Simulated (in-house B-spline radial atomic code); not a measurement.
**Ionising Lr⁴⁺ with different functionals**

Computed with an all-electron radial atomic-structure program (B-spline basis): scalar-relativistic (spin-free X2C) Hamiltonian, Fermi nucleus of rms radius 5.94651 fm, spin-polarised at highest spin, spherical fractional occupations for the functionals, and exact exchange of hybrids averaged over the configuration. The ionisation energy is the difference of two self-consistent energies, [Rn] 5f13 → [Rn] 5f12, without Breit or QED terms; ε is the level of the shell that loses the electron (its least bound occupied spin orbital). There is no spin-orbit coupling in this Hamiltonian.

```csv
method,rung,ΔSCF (eV),-ε(5f) (eV)
PBE0,global hybrid,63.26,57.23
B3LYP,global hybrid,?,?
TPSSh,global hybrid,63.38,55.49
BHandHLYP,global hybrid,?,?
r2SCAN0,global hybrid,63.34,57.34
B97-1,global hybrid,63.27,56.72
HSE06,range-separated hybrid,63.22,56.77
wB97X,range-separated hybrid,63.07,59.52
CAM-B3LYP,range-separated hybrid,63.17,58.56
LC-wPBE,range-separated hybrid,63.32,59.69
```

What does B3LYP give?

ΔSCF 63.29 eV, and -ε(5f) = 56.64 eV.

What does BHandHLYP give?

ΔSCF 62.63 eV, and -ε(5f) = 59.71 eV.

Among the functionals, which spreads more, the ΔSCF values or the orbital energies?

The orbital energies: ΔSCF values span about 0.75 eV and the orbital energies 4.22 eV; here energy differences depend much less on the functional than eigenvalues do.

How do they compare with the NIST value?

NIST lists 56 eV ± 1.9 (tabulated theory, ground level to ground level). Errors run from +6.63 to +7.38 eV. The correlated functionals all miss on the same side by more than they spread, so the cause is common to them (spin-orbit coupling, Breit-QED terms, multiplet and fine-structure energies, or a listed next ion that isn't the cheapest removal here) and closeness doesn't rank the functionals.

Time and hardware: 10 timed runs behind this took 0.87 to 5 s of wall time each (median 1.2 s), on one thread (processor not recorded).
